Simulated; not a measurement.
Am+, configuration [Hg] 5f7 6p5 7s1 7p1 (not the ground configuration).

All-electron calculation, Dirac Kohn-Sham, PBE, spin-unpolarised, spherical densities, finite nucleus; open shells fill j = l - 1/2 first; Fermi nuclear charge, rms radius 5.9048 fm. Program: a radial shooting solver on a logarithmic mesh with Libxc functionals.

Energy parts (eV):
| part | energy |
|---|---|
| total | -829814.62 |
| kinetic | 1032913.05 |
| electron-nucleus | -2156246.12 |
| Hartree | 307336.89 |
| exchange-correlation | -13818.44 |

Orbitals (lengths in bohr, moments of r in powers of bohr; <r^-3> diverges for s and p1/2; r(90%) holds 90 % of the orbital's charge):
| orbital | occ. | eigenvalue (eV) | <r> | <r^-3> | <1/r> | r(90%) | small-component weight |
|---|---|---|---|---|---|---|---|
| 1s1/2 | 2 | -125087.6 | 0.01302 | - | 129.8 | 0.0242 | 1.37e-01 |
| 2s1/2 | 2 | -23658.65 | 0.05380 | - | 33.07 | 0.0853 | 3.26e-02 |
| 2p1/2 | 2 | -22868.10 | 0.04333 | - | 33.07 | 0.0737 | 3.28e-02 |
| 2p3/2 | 4 | -18373.95 | 0.05398 | 39730 | 23.65 | 0.0878 | 2.73e-02 |
| 3s1/2 | 2 | -6040.332 | 0.1402 | - | 11.99 | 0.207 | 1.12e-02 |
| 3p1/2 | 2 | -5673.526 | 0.1314 | - | 11.91 | 0.199 | 1.12e-02 |
| 3p3/2 | 4 | -4629.327 | 0.1505 | 9995 | 9.417 | 0.226 | 9.60e-03 |
| 3d3/2 | 4 | -4044.035 | 0.1295 | 1785 | 9.321 | 0.201 | 9.50e-03 |
| 3d5/2 | 6 | -3835.996 | 0.1351 | 1347 | 8.834 | 0.209 | 9.10e-03 |
| 4s1/2 | 2 | -1574.127 | 0.3039 | - | 5.146 | 0.435 | 4.13e-03 |
| 4p1/2 | 2 | -1405.842 | 0.3015 | - | 5.040 | 0.437 | 4.03e-03 |
| 4p3/2 | 4 | -1129.215 | 0.3387 | 2685 | 4.184 | 0.489 | 3.41e-03 |
| 4d3/2 | 4 | -860.3852 | 0.3341 | 452.9 | 4.007 | 0.495 | 3.20e-03 |
| 4d5/2 | 6 | -810.0344 | 0.3451 | 332.3 | 3.836 | 0.510 | 3.05e-03 |
| 4f5/2 | 6 | -456.1931 | 0.3313 | 83.70 | 3.581 | 0.512 | 2.71e-03 |
| 4f7/2 | 8 | -442.7116 | 0.3367 | 78.00 | 3.517 | 0.519 | 2.65e-03 |
| 5s1/2 | 2 | -360.8300 | 0.6273 | - | 2.305 | 0.885 | 1.37e-03 |
| 5p1/2 | 2 | -293.6915 | 0.6498 | - | 2.195 | 0.924 | 1.27e-03 |
| 5p3/2 | 4 | -225.7916 | 0.7296 | 655.5 | 1.872 | 1.04 | 1.05e-03 |
| 5d3/2 | 4 | -127.0837 | 0.8099 | 92.61 | 1.650 | 1.18 | 8.47e-04 |
| 5d5/2 | 6 | -116.9884 | 0.8380 | 66.81 | 1.584 | 1.22 | 7.98e-04 |
| 6s1/2 | 2 | -61.0353 | 1.385 | - | 0.9658 | 1.97 | 3.30e-04 |
| 6p1/2 | 2 | -41.4201 | 1.542 | - | 0.8567 | 2.22 | 2.64e-04 |
| 6p3/2 | 3 | -30.5086 | 1.786 | 100.0 | 0.7219 | 2.58 | 1.97e-04 |
| 5f5/2 | 6 | -13.4807 | 1.286 | 7.845 | 1.044 | 2.08 | 3.76e-04 |
| 5f7/2 | 1 | -12.2897 | 1.329 | 7.059 | 1.013 | 2.16 | 3.56e-04 |
| 7s1/2 | 1 | -10.8700 | 3.529 | - | 0.3564 | 5.06 | 5.03e-05 |
| 6d3/2 | 0 | -9.7079 | 2.697 | 6.749 | 0.4731 | 4.13 | 8.31e-05 |
| 6d5/2 | 0 | -8.9973 | 2.838 | 4.616 | 0.4479 | 4.34 | 7.45e-05 |
| 7p1/2 | 1 | -7.2095 | 4.269 | - | 0.2918 | 6.16 | 3.37e-05 |
| 7p3/2 | 0 | -6.0218 | 4.840 | 11.44 | 0.2562 | 6.96 | 2.71e-05 |

The highest occupied level is 7p1/2 at -7.209 eV. The configuration is held as typed, so some empty levels lie below it. The density falls to 0.001 e/bohr^3 at r = 5.08 bohr.

Run time: the run behind this needed 0.32 s (wall time) on one thread (processor not recorded).
